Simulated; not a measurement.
Results of a calculation; reference values are marked as such.
No LV, configuration [Kr] 4d10 4f2. Code: a radial shooting solver on a logarithmic mesh with Libxc functionals. Model: Dirac Kohn-Sham, LB94 model potential, spin-unpolarised, spherical densities, finite nucleus; open shells fill j = l - 1/2 first; Fermi nuclear charge, rms radius 5.9 fm (estimated from 0.836 A^(1/3) + 0.57 fm).

Spin-orbit splittings of the eigenvalues, e(l+1/2) - e(l-1/2), with zeta = 2 splitting/(2l+1) and mean radii in bohr:

| shell | occ. | splitting (eV) | zeta (eV) | <r> j=l-1/2 | <r> j=l+1/2 |
|---|---|---|---|---|---|
| 2p | 6 | 6534 | 4356 | 0.03794 | 0.04964 |
| 3p | 6 | 1567 | 1044 | 0.1159 | 0.1361 |
| 3d | 10 | 297.2 | 118.9 | 0.1167 | 0.1224 |
| 4p | 6 | 490.8 | 327.2 | 0.2521 | 0.2847 |
| 4d | 10 | 92.45 | 36.98 | 0.2726 | 0.2812 |
| 4f | 2 | 29.33 | 8.379 | 0.2533 | 0.2571 |

Timing: the calculation behind this took 0.12 s of wall time on one thread (processor not recorded).
